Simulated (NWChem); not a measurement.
```tsv
	SMILES	formula	geometry optimised at
A	CB(P)P	CH7BP2	B3LYP/6-31G* (spherical d)
B	[SH][Ge][I]	GeHSI, singlet	PBE0/def2-SVP
C	[Si@@]1(N)(C)CN=C1	C3H8N2Si	PBE0/def2-SVP
D	CC#C[SiH](N)N	C3H8N2Si	PBE0/def2-SVP
```

### Question
Rank by dipole moment, lowest first, as NWChem gives it at PBE/def2-SVP; def2 core potentials past Kr. Flexible species stand in one conformer each, which need not be the lowest.

### Answer
D (1.12 D), A (1.72 D), B (2.28 D), C (3.12 D)
